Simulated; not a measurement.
Values are calculated unless marked as measured or tabulated.
The platinum ion Pt2+, configuration [Xe] 4f14 5d8. Code: a radial shooting solver on a logarithmic mesh with Libxc functionals. Model: Dirac Kohn-Sham, PBEsol, spin-unpolarised, spherical densities, point nucleus; open shells fill j = l - 1/2 first.

Radial electron density D(r) = 4 pi r^2 rho(r):

r (bohr),D(r) (e/bohr)
0.0006421,5.143
0.0008564,7.984
0.001142,12.26
0.001524,18.53
0.002016,27.18
0.002689,39.28
0.003586,54.80
0.004783,73.00
0.006379,91.57
0.008508,106.3
0.01126,112.5
0.01501,108.8
0.02003,100.9
0.02671,102.3
0.03562,121.2
0.04751,142.4
0.06287,138.6
0.08385,116.6
0.1118,119.5
0.1492,134.4
0.1989,104.2
0.2653,72.94
0.3539,84.86
0.4683,74.60
0.6245,39.50
0.833,23.06
1.111,16.88
1.482,9.359
1.976,3.703
2.615,1.075
3.488,0.1823
4.652,0.01466

D(r) has 4 maxima, at r = 0.0116, 0.0527, 0.147, 0.383 bohr, and minima at 0.0228, 0.0945, 0.272 bohr, inside which lie 2.03, 11.08, 30.04 electrons.

Time and hardware: the run behind this took 0.2 s of wall time on one thread (processor not recorded).
